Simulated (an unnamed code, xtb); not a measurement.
**C4H6Zn: which of two isomers lies lower**

We compare I, `C=C/C=[CH]\[ZnH]`, a singlet, with II, `C=C[C](=C)[ZnH]`, a singlet. Both are isolated molecules in the gas phase, relaxed with B3LYP-D3(BJ)/def2-SVP; the shapes shown needn't be the lowest conformers.

I (Å):

| atom | x (Å) | y (Å) | z (Å) |
| --- | --- | --- | --- |
| C | -2.6813 | -0.5580 | -0.2571 |
| C | -1.4999 | 0.0012 | 0.0509 |
| C | -0.2195 | -0.6972 | 0.0596 |
| C | 0.9673 | -0.1287 | 0.3706 |
| Zn | 1.2023 | 1.7352 | 0.8685 |
| H | -2.7527 | -1.6154 | -0.5309 |
| H | -3.6095 | 0.0181 | -0.2460 |
| H | -1.4728 | 1.0669 | 0.3204 |
| H | -0.2719 | -1.7619 | -0.2133 |
| H | 1.8414 | -0.7939 | 0.3295 |
| H | 1.4113 | 3.2139 | 1.2665 |

II (Å):

```xyz
11

C    -2.5114    0.4299    0.1992
C    -1.4976   -0.3995    0.4961
C    -0.0845   -0.1528    0.1930
C     0.8426   -1.0693    0.5442
Zn    0.4571    1.4963   -0.7159
H    -3.5479    0.1920    0.4506
H    -2.3386    1.3854   -0.3107
H    -1.7313   -1.3448    1.0084
H     0.5676   -2.0036    1.0556
H     1.9117   -0.9409    0.3444
H     0.9324    2.7827   -1.4313
```

Quicker runs give these differences E(II) − E(I): GFN2-xTB +0.059 eV; HF/STO-3G +0.080 eV (at GFN2-xTB geometries); r2SCAN-D4/def2-SVP +0.059 eV (at GFN2-xTB geometries).

Problem. Estimate E(II) − E(I) at the level CCSD(T)/def2-SVP + ΔMP2/def2-TZVPP.

Solution. Too close to call at this level: CCSD(T)/def2-SVP + ΔMP2/def2-TZVPP gives E(II) − E(I) = +0.041 eV.

How the difference moves with the method:

```tsv
level	geometry	E(II) − E(I) (eV)	departure from the last row (eV)	job, with rough time for the two
GFN2-xTB	GFN2-xTB	+0.059	+0.018	optimisation
HF/STO-3G	GFN2-xTB	+0.080	+0.039	single point, 38 s
r2SCAN-D4/def2-SVP	GFN2-xTB	+0.059	+0.018	single point, 15 s
B3LYP-D3(BJ)/def2-SVP	B3LYP-D3(BJ)/def2-SVP	+0.055	+0.014	optimisation, 2.8 min
HF/def2-SVP	B3LYP-D3(BJ)/def2-SVP	+0.071	+0.030	part of the CCSD(T) run
MP2/def2-SVP	B3LYP-D3(BJ)/def2-SVP	+0.038	−0.002	part of the CCSD(T) run
CCSD(T)/def2-SVP	B3LYP-D3(BJ)/def2-SVP	+0.035	−0.006	single point
CCSD(T)/def2-SVP + ΔMP2/def2-TZVPP	B3LYP-D3(BJ)/def2-SVP	+0.041		single point, 3.5 min
```

As drawn, both hold the same kinds of bond in the same numbers.

The largest departure from CCSD(T)/def2-SVP + ΔMP2/def2-TZVPP is that of HF/STO-3G, 0.039 eV. The last row adds to CCSD(T) the change of the MP2 difference between the two basis sets, here +0.006 eV.

With harmonic frequencies from B3LYP-D3(BJ)/def2-SVP (ideal gas, rigid rotor, one conformer each, 298.15 K, 1 atm): the zero-point term adds −0.015 eV; ΔH is +0.030 and ΔG +0.026 eV.

The correlated steps freeze 9 core orbitals; the last core shell of Zn is correlated, in a basis made for valence electrons. Programs: unnamed code, xtb 6.7.1; the last row on 2 threads of AMD EPYC (Zen 3) on a shared host.
